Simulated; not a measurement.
Question: All-electron atom: Sg2+ in [Rn] 5f14 6d1 7s1 7p2 (not the ground configuration). Method: scalar-relativistic Kohn-Sham, exchange-only r2SCAN, spin-polarised, spherical densities, finite nucleus; open shells are filled with parallel spins first (spin-orbit coupling, left out, can overturn this in heavy ions); meta-GGA in the generalised Kohn-Sham scheme; Fermi nuclear charge, rms radius 5.97 fm (estimated from 0.836 A^(1/3) + 0.57 fm); computed with a radial shooting solver on a logarithmic mesh with Libxc functionals. Some entries of the table are withheld. Estimate them.

orbital  occ.  eigenvalue (hartree)  <1/r> (bohr^-1)  <r^2> (bohr^2)
1s up       1             -6096.606            163.2       0.0001702
1s down     1             -6096.605            163.2       0.0001702
2s up       1             -1210.784            38.59        0.002492
2s down     1             -1210.782            38.59        0.002492
2p up       3             -943.8047            29.10        0.002455
2p down     3             -943.8025            29.10        0.002455
3s up       1             -320.5528            13.95         0.01607
3s down     1             -320.5522            13.95         0.01607
3p up       3             -248.4827            11.36         0.01853
3p down     3             -248.4820            11.36         0.01853
3d up       5             -199.3031            10.31         0.01570
3d down     5             -199.3017            10.31         0.01570
4s up       1             -89.46135            6.107         0.07219
4s down     1             -89.45887            6.107         0.07220
4p up       3             -66.02059            5.124         0.08850
4p down     3             -66.01832            5.124         0.08850
4d up       5             -47.18151            4.601         0.09557
4d down     5             -47.17881            4.601         0.09557
4f up       7             -28.91630            4.249         0.08825
4f down     7             -28.91378            4.249         0.08824
5s up       1             -22.43123            2.843          0.2884
5s down     1             -22.42516            2.843          0.2885
5p up       3             -14.83653            2.379          0.3781
5p down     3             -14.83174            2.379          0.3781
5d up       5              -8.16527            2.019          0.4975
5d down     5              -8.15986            2.019          0.4971
6s up       1              -4.30996            1.245           1.304
6s down     1              -4.29047            1.248           1.297
6p up       3              -2.41709           0.9632           2.046
6p down     3              -2.37877           0.9742           1.986
5f up       7              -2.02568            1.526          0.8715
5f down     7              -2.01195            1.532          0.8588
7s up       1              -0.96660           0.4817             (1)
6d up       1              -0.92624           0.6414           4.527
6d down     0              -0.81244           0.6837           3.975
7s down     0              -0.75472           0.5053             (2)
7p up       2              -0.60693           0.3807           12.00

Answer: 
(1) 7s up <r^2> (bohr^2): 7.617
(2) 7s down <r^2> (bohr^2): 7.261

The calculation behind this took 0.41 s of wall time on one thread (processor not recorded).
